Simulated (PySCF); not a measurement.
**Property card for `O=c1occ(C(F)=C(F)F)o1`**

Species: C5HF3O3.
Bonds: O1–C2 (double), C2–O3, O3–C4, C4–C5 (double), C5–C6, C6–F7, C6–C8 (double), C8–F9, C8–F10, C5–O11, C2–O11. Hydrogens: H12 on C4.

Among its groups: C=C double bond and C–F bond.

**GFN2-xTB geometry**

- Point group of the GFN2-xTB geometry: Cs
- Rotational constants A, B, C of the GFN2-xTB geometry: 2.376, 0.700, 0.541 GHz

PBE0/def2-SVPD ground state and vertical TDDFT (core frozen in the response) (PySCF):

* Dipole moment: 3.22 D
* HOMO energy: -7.23 eV
* LUMO energy: -1.67 eV
* HOMO–LUMO gap: 5.56 eV
* Lowest singlet excitation: 5.37 eV (231 nm, f = 0.490)
* Strongest line among the 6 lowest singlet transitions: S1 at 5.37 eV (231 nm, f = 0.490)
* Lowest triplet excitation (Tamm–Dancoff): 3.00 eV
* Static isotropic polarisability: 73.7 au
* Electronic spatial extent ⟨r²⟩ about the centre of nuclear charge: 1783 bohr²

**PBE0/pcSseg-1 ground state and GIAO shieldings, non-relativistic (PySCF)**

* Lowest Hirshfeld atomic charge: -0.26 e on O1
* Highest Hirshfeld atomic charge: +0.26 e on C2
* 13C chemical shifts (computed TMS as zero) by class: 166.6 (C8), 156.2 (C2), 140.7 (C5), 133.0 (C4), 129.5 (C6) ppm
* 1H chemical shifts (computed TMS as zero) by class: 7.27 (H12) ppm
* Isotropic shieldings of nuclei other than C and H, by class: 33 (O1), 105 (O3), 117 (O11), 265 (F9), 279 (F10), 388 (F7) ppm
* Mayer bond orders between heavy atoms: O1–C2 2.09, C2–O3 1.04, O3–C4 0.96, C4–C5 1.69, C5–C6 0.99, C6–F7 0.97, C6–C8 1.66, C8–F9 1.01, C8–F10 1.05, C5–O11 0.97, O11–C2 1.04

Monoisotopic mass from the formula: 165.9878 u.

The polarisability is 10.93 Å³ as a volume (1 au = 0.148185 Å³), or 0.90 au for each of the 82 electrons. The largest Löwdin shares of the LUMO are 0.23 on C4, 0.21 on C8, 0.15 on C5 and 0.12 on C6. The vertical singlet–triplet gap S1 − T1 is 2.37 eV (TDDFT singlet less Tamm–Dancoff triplet; S1: HOMO→LUMO, weight 0.95; T1: HOMO→LUMO, weight 0.95). The largest Löwdin shares of the HOMO are 0.21 on C4, 0.15 on C5, 0.14 on C8 and 0.12 on C6. The 6 singlets span 5.37 to 6.80 eV, and their oscillator strengths add up to 0.66. No computed singlet falls in the visible range (750 to 380 nm, 1.65 to 3.26 eV); S1 lies 2.11 eV above its blue end.

Isolated species at its GFN2-xTB geometry (one conformer only).

Conformer computed: `[O:1]=[c:2]1[o:3][cH:4][c:5]([C:6]([F:7])=[C:8]([F:9])[F:10])[o:11]1`: C4–C5–C6–F7 0°.

Wall times with 12 atoms in the input: PBE0/pcSseg-1 NMR shielding, 28 s; TDDFT PBE0/def2-SVPD, 52 s. They ran on one thread of Arm Neoverse V1. Each time covers all that its run computed. The hosts were shared with other jobs.
